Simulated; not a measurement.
Species: [B11H11]2- (charge -2, multiplicity 1).

**Question.** Give a relaxed geometry from PBE0-D3(BJ)/def2-SVPD.

**Answer.** the end point of this relaxation.
Bond lengths (Å): B1–B4 1.674, B1–B5 1.760, B1–B6 1.674, B1–B11 1.745, B1–H12 1.213, B2–B3 1.760, B2–B7 1.673, B2–B8 1.674, B2–B11 1.745, B2–H13 1.213, B3–B7 1.793, B3–B8 1.793, B3–B9 1.786, B3–B10 1.786, B3–H14 1.216, B4–B5 1.793, B4–B8 1.851, B4–B9 1.783, B4–B11 1.995, B4–H15 1.217, B5–B6 1.793, B5–B9 1.786, B5–B10 1.786, B5–H16 1.216, B6–B7 1.852, B6–B10 1.783, B6–B11 1.997, B6–H17 1.217, B7–B10 1.783, B7–B11 1.998, B7–H18 1.217, B8–B9 1.783, B8–B11 1.994, B8–H19 1.217, B9–B10 1.818, B9–H20 1.215, B10–H21 1.215, B11–H22 1.216. Angles (°): B4–B1–B5 62.9, B4–B1–B6 105.2, B4–B1–B11 71.4, B4–B1–H12 127.1, B5–B1–B6 62.9, B5–B1–B11 99.7, B5–B1–H12 132.5, B6–B1–B11 71.4, B6–B1–H12 127.1, B11–B1–H12 127.8, B3–B2–B7 62.9, B3–B2–B8 62.9, B3–B2–B11 99.7, B3–B2–H13 132.5, B7–B2–B8 105.2, B7–B2–B11 71.5, B7–B2–H13 127.2, B8–B2–B11 71.3, B8–B2–H13 127.1, B11–B2–H13 127.8, B2–B3–B7 56.2, B2–B3–B8 56.2, B2–B3–B9 108.3, B2–B3–B10 108.2, B2–B3–H14 122.0, B7–B3–B8 95.7, B7–B3–B9 104.6, B7–B3–B10 59.8, B7–B3–H14 127.8, B8–B3–B9 59.8, B8–B3–B10 104.5, B8–B3–H14 127.8, B9–B3–B10 61.2, B9–B3–H14 120.9, B10–B3–H14 121.0, B1–B4–B5 60.9, B1–B4–B8 116.7, B1–B4–B9 112.4, B1–B4–B11 56.0, B1–B4–H15 121.4, B5–B4–B8 108.2, B5–B4–B9 59.9, B5–B4–B11 89.9, B5–B4–H15 130.7, B8–B4–B9 58.7, B8–B4–B11 62.3, B8–B4–H15 110.9, B9–B4–B11 94.7, B9–B4–H15 120.8, B11–B4–H15 134.8, B1–B5–B4 56.2, B1–B5–B6 56.2, B1–B5–B9 108.3, B1–B5–B10 108.3, B1–B5–H16 122.0, B4–B5–B6 95.7, B4–B5–B9 59.8, B4–B5–B10 104.6, B4–B5–H16 127.8, B6–B5–B9 104.6 (the first ones only).
